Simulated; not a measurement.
Values are calculated unless marked as measured or tabulated.
Species: Am4+. Configuration: [Rn] 5f5 (the NIST ground configuration).

Level of theory: Dirac Kohn-Sham, PBE, spin-unpolarised, spherical densities, point nucleus; open shells fill j = l - 1/2 first (a radial shooting solver on a logarithmic mesh with Libxc functionals).

Energy parts (eV):
part                       energy
total                  -830442.98
kinetic                1038882.60
electron-nucleus      -2159796.87
Hartree                 304269.33
exchange-correlation    -13798.04

Orbitals (lengths in bohr, moments of r in powers of bohr; r(max) is where P^2 peaks):
1s1/2: occ. 2; eigenvalue (eV) -125380.4; <r^4> 1.641e-07; r(max) 0.007638
2s1/2: occ. 2; eigenvalue (eV) -23738.01; <r^4> 0.00002192; r(max) 0.04615
2p1/2: occ. 2; eigenvalue (eV) -22905.39; <r^4> 0.00001244; r(max) 0.03265
2p3/2: occ. 4; eigenvalue (eV) -18406.45; <r^4> 0.00002484; r(max) 0.04199
3s1/2: occ. 2; eigenvalue (eV) -6085.823; <r^4> 0.0007790; r(max) 0.1305
3p1/2: occ. 2; eigenvalue (eV) -5709.113; <r^4> 0.0006577; r(max) 0.1206
3p3/2: occ. 4; eigenvalue (eV) -4663.602; <r^4> 0.001088; r(max) 0.1391
3d3/2: occ. 4; eigenvalue (eV) -4078.295; <r^4> 0.0006825; r(max) 0.1067
3d5/2: occ. 6; eigenvalue (eV) -3870.315; <r^4> 0.0007866; r(max) 0.1115
4s1/2: occ. 2; eigenvalue (eV) -1611.669; <r^4> 0.01555; r(max) 0.2900
4p1/2: occ. 2; eigenvalue (eV) -1440.665; <r^4> 0.01573; r(max) 0.2857
4p3/2: occ. 4; eigenvalue (eV) -1163.629; <r^4> 0.02473; r(max) 0.3212
4d3/2: occ. 4; eigenvalue (eV) -894.8278; <r^4> 0.02545; r(max) 0.3084
4d5/2: occ. 6; eigenvalue (eV) -844.4796; <r^4> 0.02877; r(max) 0.3184
4f5/2: occ. 6; eigenvalue (eV) -490.7438; <r^4> 0.02898; r(max) 0.2688
4f7/2: occ. 8; eigenvalue (eV) -477.2595; <r^4> 0.03073; r(max) 0.2731
5s1/2: occ. 2; eigenvalue (eV) -395.9450; <r^4> 0.2687; r(max) 0.5974
5p1/2: occ. 2; eigenvalue (eV) -328.0133; <r^4> 0.3181; r(max) 0.6129
5p3/2: occ. 4; eigenvalue (eV) -259.7564; <r^4> 0.5034; r(max) 0.6850
5d3/2: occ. 4; eigenvalue (eV) -160.6863; <r^4> 0.8128; r(max) 0.7335
5d5/2: occ. 6; eigenvalue (eV) -150.4620; <r^4> 0.9296; r(max) 0.7566
6s1/2: occ. 2; eigenvalue (eV) -91.6390; <r^4> 5.874; r(max) 1.253
6p1/2: occ. 2; eigenvalue (eV) -71.0238; <r^4> 8.839; r(max) 1.356
6p3/2: occ. 4; eigenvalue (eV) -58.8213; <r^4> 14.70; r(max) 1.538
5f5/2: occ. 5; eigenvalue (eV) -44.8114; <r^4> 5.096; r(max) 0.9298
5f7/2: occ. 0; eigenvalue (eV) -43.4396; <r^4> 5.584; r(max) 0.9470

The highest occupied level is 5f5/2 at -44.811 eV. The density falls to 0.001 e/bohr^3 at r = 3.33 bohr.

Timing: the run behind this took 0.18 s of wall time on one thread (processor not recorded).
